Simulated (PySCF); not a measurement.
Lowest empty level (eV) of eight silicon and germanium compounds: PBE beside M06-2X, computed with PySCF for isolated molecules in the bases named; differences from unrounded values. The eight are the first of their class met in an unordered collection, after screening for sound electronic states; none was chosen by its value. Each molecule has one DFT geometry for both levels.

```
molecule                                              basis  M06-2X         PBE  difference
------------------------------------------------  ---------  ------  ----------  ----------
C3H11FSi2, SMILES F[SiH2][SiH2]C(C)C              def2-TZVP    0.13  (withheld)  (withheld)
C3H7ClSi, SMILES C/C=C/[SiH2]Cl                   def2-TZVP    0.19       -1.67       -1.86
Si(H)2(vinyl)(OMe) (C₃H₈OSi), SMILES C=C[SiH2]OC  def2-TZVP    0.56  (withheld)  (withheld)
CH₁₂N₂Si₃, SMILES C[Si](N)(N)[SiH2][SiH3]         def2-TZVP    0.93  (withheld)  (withheld)
CH12N2Si3, SMILES N[SiH2]C(N)([SiH3])[SiH3]       def2-TZVP    0.63       -0.86       -1.49
Se(Me)(OSiH3) (CH6OSeSi), SMILES [SiH3]O[Se]C     def2-TZVP   -0.30       -2.28       -1.98
Si(F)(SH)3 (FH₃S₃Si), SMILES F[Si](S)(S)S         def2-TZVP    0.72       -1.12       -1.83
Si(F)(OH)(SH)2 (FH₃OS₂Si), SMILES O[Si](F)(S)S    def2-TZVP    0.85       -0.94       -1.79
```

### Question
What belongs in the gaps? (An estimate is asked for; the answer gives what the named calculation found.)

### Answer

- C3H11FSi2, SMILES F[SiH2][SiH2]C(C)C, PBE: -1.53
- C3H11FSi2, SMILES F[SiH2][SiH2]C(C)C, difference: -1.66
- Si(H)2(vinyl)(OMe) (C₃H₈OSi), SMILES C=C[SiH2]OC, PBE: -1.41
- Si(H)2(vinyl)(OMe) (C₃H₈OSi), SMILES C=C[SiH2]OC, difference: -1.97
- CH₁₂N₂Si₃, SMILES C[Si](N)(N)[SiH2][SiH3], PBE: -0.59
- CH₁₂N₂Si₃, SMILES C[Si](N)(N)[SiH2][SiH3], difference: -1.52

PBE lies below M06-2X in 8 and above it in 0 of the eight; the mean signed difference is -1.76 and the largest -1.98 eV.
